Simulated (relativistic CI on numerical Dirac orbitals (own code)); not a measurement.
# Level scheme of Cn⁵⁷⁺

Calculated at this level of theory: Dirac-Coulomb-Breit CI, separate exchange-only KLI orbitals for each configuration, a model potential for QED, unscaled Slater integrals (own radial code, finite nucleus).

Configuration list (outside the closed core [Ar] 3d10): 4s2 4p6 4d10 4f9, 4s2 4p6 4d9 4f10, 4s2 4p6 4d8 4f11, 4s2 4p6 4d10 4f8 5s, 4s2 4p5 4d10 4f10, 4s2 4p6 4d10 4f7 5s2, 4s2 4p6 4d10 4f8 5p, 4s2 4p6 4d10 4f8 5d, 4s 4p6 4d10 4f10, 4p6 4d10 4f11, 4s 4p5 4d10 4f11, 4p6 4d10 4f9 5s2. Levels of other configurations are missing.

The lowest level is 4s2 4p6 4d10 4f9 4I°_15/2, with 39 % of that term; Hund's rules for 4s2 4p6 4d10 4f9 give 6H° with J = 15/2, of which the calculation keeps J, while another term leads.

```
No.     Configuration  Term     J   E (eV)   %  Next component (%)  Lifetime (s)
  1  4s2 4p6 4d10 4f9   4I°  15/2   0.0000  39              26 6H°              
  2  4s2 4p6 4d10 4f9   4F°   9/2   5.2013  33              25 2G°              
  3  4s2 4p6 4d10 4f9   4G°  11/2   7.5566  39              24 2H°      2.82e+00
  4  4s2 4p6 4d10 4f9   2P°   3/2   9.5624  28              23 2D°              
  5  4s2 4p6 4d10 4f9   2D°   5/2  16.7876  29              23 2F°      4.29e-02
  6  4s2 4p6 4d10 4f9   2F°   7/2  20.3287  31              22 4D°      1.36e-01
  7  4s2 4p6 4d10 4f9   6H°  13/2  36.9051  49              34 4I°      1.12e-06
  8  4s2 4p6 4d10 4f9   6H°  15/2  38.0362  41              23 2L°      1.40e-06
  9  4s2 4p6 4d10 4f9   6F°  11/2  40.7296  37              31 4G°      2.50e-06
 10  4s2 4p6 4d10 4f9   4F°   7/2  41.3309  34              25 4G°      1.14e-06
 11  4s2 4p6 4d10 4f9   6F°   9/2  42.0445  25              23 4G°      1.18e-06
 12  4s2 4p6 4d10 4f9   4K°  17/2  42.7495  46              24 4L°      6.00e-06
 13  4s2 4p6 4d10 4f9   4M°  21/2  43.7272  51              40 2N°              
 14  4s2 4p6 4d10 4f9   4L°  19/2  44.0572  48              29 2M°      6.17e-02
 15  4s2 4p6 4d10 4f9   4D°   1/2  44.1983  53              19 6F°      1.29e-06
 16  4s2 4p6 4d10 4f9   4D°   5/2  45.1965  44              22 6F°      1.90e-06
 17  4s2 4p6 4d10 4f9   4H°  13/2  47.5075  33              25 2I°      5.06e-06
 18  4s2 4p6 4d10 4f9   2I°  11/2  48.0875  26              24 4G°      1.90e-06
 19  4s2 4p6 4d10 4f9   2H°   9/2  48.4892  26              22 4F°      1.76e-06
 20  4s2 4p6 4d10 4f9   4G°   5/2  49.7630  26              18 4P°      1.50e-06
 21  4s2 4p6 4d10 4f9   4P°   3/2  50.1679  30              22 4F°      1.60e-06
 22  4s2 4p6 4d10 4f9   2K°  15/2  50.3004  44              21 4I°      1.38e-04
 23  4s2 4p6 4d10 4f9   2F°   7/2  51.5034  35              15 4D°      9.84e-06
 24  4s2 4p6 4d10 4f9   2H°   9/2  51.5044  38              32 2G°      2.09e-05
 25  4s2 4p6 4d10 4f9   2D°   3/2  52.6131  38              24 4F°      1.49e-05
 26  4s2 4p6 4d10 4f9   2F°   5/2  52.7887  34              22 2D°      9.22e-06
 27  4s2 4p6 4d10 4f9   4G°   7/2  54.0379  26              15 2F°      2.37e-06
 28  4s2 4p6 4d10 4f9   2H°  11/2  54.5092  38              17 4I°      1.55e-05
 29  4s2 4p6 4d10 4f9   2I°  13/2  55.3551  42              17 4H°      5.01e-06
 30  4s2 4p6 4d10 4f9   2L°  17/2  59.6337  45              24 4K°      1.73e-04
 31  4s2 4p6 4d10 4f9   2G°   7/2  60.6707  26              20 2F°      2.95e-06
 32  4s2 4p6 4d10 4f9   2H°  11/2  61.2542  34              20 4H°      1.43e-05
 33  4s2 4p6 4d10 4f9   2I°  13/2  61.7706  30              28 2K°      2.67e-05
 34  4s2 4p6 4d10 4f9   4G°   9/2  62.6190  39              23 4F°      2.99e-06
 35  4s2 4p6 4d10 4f9   2K°  15/2  64.1615  40              29 4K°      6.02e-05
 36  4s2 4p6 4d10 4f9   2H°   9/2  64.8918  38              26 2G°      2.32e-05
 37  4s2 4p6 4d10 4f9   4F°   7/2  65.4646  29              22 4D°      7.35e-06
 38  4s2 4p6 4d10 4f9   4D°   5/2  65.6520  33              21 4P°      4.47e-06
 39  4s2 4p6 4d10 4f9   4P°   3/2  65.9882  24              22 4D°      1.80e-06
 40  4s2 4p6 4d10 4f9   2F°   5/2  66.5587  35              18 4F°      2.45e-06
 41  4s2 4p6 4d10 4f9   2I°  11/2  69.0050  31              26 2H°      6.46e-05
 42  4s2 4p6 4d10 4f9   2I°  13/2  70.5510  46              30 4I°      2.03e-05
 43  4s2 4p6 4d10 4f9   2P°   3/2  71.1539  23              20 2D°      1.09e-05
 44  4s2 4p6 4d10 4f9   2P°   1/2  73.4241  56              41 4D°      9.81e-05
 45  4s2 4p6 4d10 4f9   2G°   7/2  75.2127  47              23 4F°      1.66e-05
 46  4s2 4p6 4d10 4f9   2H°   9/2  75.8553  43              22 2G°      1.06e-05
 47  4s2 4p6 4d10 4f9   6H°  11/2  76.6310  54              19 4G°      5.85e-07
 48  4s2 4p6 4d10 4f9   6F°   9/2  78.9374  36              22 6H°      7.26e-07
 49  4s2 4p6 4d10 4f9   4M°  15/2  79.2982  25              24 6H°      7.35e-07
 50  4s2 4p6 4d10 4f9   6H°  13/2  80.3000  35              17 4K°      7.62e-07
 51  4s2 4p6 4d10 4f9   6F°   7/2  80.3529  33              26 2F°      6.15e-07
 52  4s2 4p6 4d10 4f9   4F°   5/2  81.2079  30              23 6F°      6.30e-07
 53  4s2 4p6 4d10 4f9   6F°   3/2  81.9363  48              24 2P°      7.31e-07
 54  4s2 4p6 4d10 4f9   4K°  17/2  82.0870  43              41 4M°      1.25e-06
 55  4s2 4p6 4d10 4f9   4M°  19/2  82.5035  70              15 2M°      1.47e-06
 56  4s2 4p6 4d10 4f9   4P°   1/2  84.7791  71              21 6F°      8.90e-07
 57  4s2 4p6 4d10 4f9   4K°  15/2  85.4743  45              18 4L°      1.20e-06
 58  4s2 4p6 4d10 4f9   2O°  21/2  85.5320  42              40 4M°      2.00e-06
 59  4s2 4p6 4d10 4f9   6P°   7/2  85.7968  29              28 4D°      1.26e-06
 60  4s2 4p6 4d10 4f9   6P°   5/2  85.9211  24              19 6H°      8.03e-07
 61  4s2 4p6 4d10 4f9   6F°  11/2  85.9219  24              22 2H°      9.24e-07
 62  4s2 4p6 4d10 4f9   4L°  19/2  86.0781  35              33 2M°      1.81e-06
 63  4s2 4p6 4d10 4f9   4I°   9/2  86.3794  29              24 4G°      9.88e-07
 64  4s2 4p6 4d10 4f9   4H°  13/2  86.7446  26              24 4I°      1.25e-06
 65  4s2 4p6 4d10 4f9   2F°   5/2  87.6188  35              31 4G°      3.11e-06
 66  4s2 4p6 4d10 4f9   2L°  17/2  88.5239  44              34 2M°      2.68e-06
 67  4s2 4p6 4d10 4f9   4G°  11/2  88.5922  25              21 4K°      1.04e-06
 68  4s2 4p6 4d10 4f9   6P°   3/2  88.6839  42              25 2D°      9.20e-07
 69  4s2 4p6 4d10 4f9   4H°   7/2  89.3493  36              32 4F°      1.05e-06
 70  4s2 4p6 4d10 4f9   4F°   9/2  89.6389  32              22 4I°      1.44e-06
```

Energies count from the lowest computed level; ° marks odd parity; lifetimes are radiative, by E1, M1, E2, M2 decay to levels of this space only; some are left blank where a channel outside the calculation adds to the decay or the decay crosses a small, uncertain gap.

The mean weight of the leading LS term, summed over parents, in these 70 levels is 37 %, and that of the leading jj configuration (from the same eigenvectors) 95 %, so jj coupling describes them better and the LS labels are nominal.

At this charge energies of transitions that change n are usually good to better than 1 %, and those within a shell (Δn = 0) to a few per cent.

LS names give the leading component of a level, which can be under half, so a name can repeat, a term be missing and a line seem to break the LS rules.

The run behind this took 23 s of wall time on one thread (processor not recorded).
